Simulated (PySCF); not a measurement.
## Löwdin shares of the frontier orbitals

Compound: C2H10AsGaO.
Bonds: C1–C2, C2–O3, O3–Ga4, Ga4–As5. Hydrogens: H6, H7, H8 on C1; H9, H10 on C2; H11, H12 on Ga4; H13, H14, H15 on As5.

The calculation used TDDFT PBE0/def2-SVPD, vertical, gas phase, core orbitals frozen in the response in PySCF 2.14.0, density-fitted response routines. The structure is a single GFN2-xTB conformer in the gas phase; no vibrational or solvent corrections. Relativistic effects, spin–orbit coupling among them, are left out although an element past zinc is present.

Kohn–Sham orbitals with the atoms that hold most of them (Löwdin shares over 4%, at most four atoms; ? is withheld):

```csv
orbital,ε (eV),atoms
HOMO-3,-8.91,"As5 43%, Ga4 14%, O3 8%, H15 8%"
HOMO-2,-8.62,"Ga4 27%, H12 22%, O3 21%, H11 11%"
HOMO-1,-7.51,?
HOMO,-7.07,"O3 44%, Ga4 16%, H11 10%, H12 10%"
LUMO,-0.74,?
LUMO+1,-0.07,"As5 38%, Ga4 21%, H13 13%, H15 10%"
LUMO+2,0.14,"As5 57%, H15 15%, H13 14%, Ga4 7%"
```

Q: Which atoms hold the LUMO, and with what shares?

A: As5 (bonded to Ga and 3 H) 33%; Ga4 (bonded to As, O and 2 H) 25%; H14 (bonded to As) 18%; O3 (bonded to C and Ga) 10%.

Q: Give the leading atoms of the HOMO-1.

A: O3 (bonded to C and Ga) 51%; C2 (bonded to C, O and 2 H) 12%; As5 (bonded to Ga and 3 H) 9%; H10 (bonded to C) 7%.

Q: The HOMO–LUMO gap is 6.33 eV. Where does the response calculation put the lowest singlet, and from which orbitals?

A: S1 is at 5.11 eV (f = 0.012), 1.22 eV below the gap, made of HOMO→LUMO (96%). 

Q: Give energy, strength and leading configuration of S1, S2, S3 and S5, and follow the Löwdin shares of the leading atoms from the occupied to the empty orbital.

A: 
- S1 (5.11 eV, f 0.012), HOMO→LUMO (96%): O3 44% → 10%, Ga4 16% → 25%, As5 at most 10% → 33%
- S2 (5.84 eV, f 0.166), HOMO-1→LUMO (92%): O3 51% → 10%, C2 12% → at most 10%, As5 9% → 33%, Ga4 at most 7% → 25%
- S3 (5.96 eV, f 0.012), HOMO→LUMO+1 (89%): O3 44% → at most 11%, Ga4 16% → 21%, As5 at most 10% → 38%
- S5 (6.39 eV, f 0.0080), HOMO-1→LUMO+1 (93%): O3 51% → at most 11%, C2 12% → at most 11%, As5 9% → 38%, Ga4 at most 7% → 21%

Löwdin shares depend on the basis, the more so with diffuse functions.

Run time: the TDDFT PBE0/def2-SVPD run behind this (15 atoms in its input) took 1.9 min of wall time on one thread (processor not recorded).
